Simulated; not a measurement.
Input:

Input:
```yaml
crystal:
  periodic: [false, false, false]
  atoms:
    - {symbol: F, position_ang: [-0.22002645, -1.07656163, 0.55314274]}
    - {symbol: O, position_ang: [0.12486585, 1.04975779, -0.56703464]}
    - {symbol: H, position_ang: [1.05379305, 1.18859440, -0.36058135]}
    - {symbol: H, position_ang: [-0.07248177, 0.10239789, -0.08142613]}
basis:
  gaussian:
    orbitals: def2-TZVP
hamiltonian:
  xc: {name: PBE}
total_charge: -1
relax: {f_tol: 0.003, max_steps: 100}
```

Which total energy does the run end on?

-176.21148 Eh (PBE/def2-TZVP). The basis has 74 functions.

It need not be the lowest isomer of its formula.
